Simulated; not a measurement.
Program: an electronic-structure code.

The input (input.yaml):

```yaml
crystal:
  lattice:
    - [-3.65, -6.321985, 0.0]
    - [5.475, -3.160993, 0.0]
    - [0.0, 0.0, 11.4683]
  atoms:
    - { symbol: "Y", position: [0.79087576, 0.46719151, 0.00746078] }
    - { symbol: "Y", position: [0.49997835, 0.34212717, 0.26052797] }
    - { symbol: "Y", position: [0.7496544, 0.50273478, 0.50730465] }
    - { symbol: "Y", position: [0.49997353, 0.34193874, 0.75409515] }
    - { symbol: "Y", position: [0.49994708, 0.07498376, 0.00726919] }
    - { symbol: "Y", position: [0.25144999, 0.83425814, 0.24898123] }
    - { symbol: "Y", position: [0.49996597, 0.00057121, 0.50731134] }
    - { symbol: "Y", position: [0.25140726, 0.83416347, 0.7655987] }
    - { symbol: "Y", position: [0.20908456, 0.46716936, 0.00746029] }
    - { symbol: "Y", position: [-4.065e-05, 0.32422908, 0.26529651] }
    - { symbol: "Y", position: [0.25029285, 0.50273787, 0.50730381] }
    - { symbol: "Y", position: [-3.426e-05, 0.3244852, 0.74962289] }
    - { symbol: "Y", position: [-4.391e-05, -0.01555881, 0.00727396] }
    - { symbol: "Y", position: [0.74848918, 0.83426852, 0.24897183] }
    - { symbol: "Y", position: [-3.834e-05, -0.00556137, 0.5073795] }
    - { symbol: "Y", position: [0.74852736, 0.83416696, 0.76560207] }
    - { symbol: Li, position: [0.49998706, 0.67588242, 0.00686613] }
basis:
  ecutwfc: 420.0
kpoints:
  mp_grid: { grid: [3, 3, 2] }
hamiltonian:
  xc: pbe
scf:
  occupations: { method: gaussian, width: 0.15 }
  lower_state_search: "off"
  max_iter: 2
neb:
  images: 7
  f_tol: 0.03
  initial_path: idpp
  max_iterations: 8
  optimiser: fire
  spring: 1.0
  final_atoms:
    - { symbol: "Y", position: [0.74835431, 0.49968407, 0.01532845] }
    - { symbol: "Y", position: [0.4997491, 0.25905644, 0.25707939] }
    - { symbol: "Y", position: [0.74835883, 0.49969, 0.4989333] }
    - { symbol: "Y", position: [0.49972011, 0.33348276, 0.75713966] }
    - { symbol: "Y", position: [0.49971359, -0.007872, 0.00381367] }
    - { symbol: "Y", position: [0.20892869, 0.86696517, 0.25708816] }
    - { symbol: "Y", position: [0.49973099, -0.00784504, 0.51040282] }
    - { symbol: "Y", position: [0.25009087, 0.83122982, 0.75711994] }
    - { symbol: "Y", position: [0.25107882, 0.49970144, 0.01529802] }
    - { symbol: "Y", position: [-0.00022251, 0.34952783, 0.25714121] }
    - { symbol: "Y", position: [0.2510875, 0.49969269, 0.4989653] }
    - { symbol: "Y", position: [-0.00028516, 0.3392832, 0.75712835] }
    - { symbol: "Y", position: [-0.00028217, 0.00956041, -0.00069433] }
    - { symbol: "Y", position: [0.7906258, 0.8669765, 0.2570754] }
    - { symbol: "Y", position: [-0.00028264, 0.00955977, 0.5149254] }
    - { symbol: "Y", position: [0.74931908, 0.83121911, 0.75712332] }
    - { symbol: Li, position: [0.49979749, 0.65846732, 0.25738797] }
  order_check: true
```

Run as:

```bash
$ dft run input.yaml --threads 4 --pin off --max-ram 10240MiB --backend cpu --events-out ev --progress --plain --runs-dir out
```

Task: Does this input run?

Result: The run did not converge.

```
[...]
Error: did not converge after 2 iterations: dr2 = 5.43e-2 (threshold 1.00e-7), under the density mixer `msr1`, which `scf.mixing.algorithm: auto` chose by the deck's other keys (type `scf.mixing.algorithm: msr1` to keep it); raise `scf.max_iter`, which need not help a stalled SCF, or adjust the mixing (`scf.mixing`) or, under a smearing, its width (`scf.occupations.width`, in either direction: another width is another result); this run sums exchange and correlation on more points than the dense …
```

Run time: the run behind this (17 atoms in its input, 2 SCF iterations) lasted 6 s of wall time on 4 threads of AMD EPYC 7B13 (Zen 3), with a peak memory of 1.5 GiB. The host was shared with other jobs. The program was a development build.
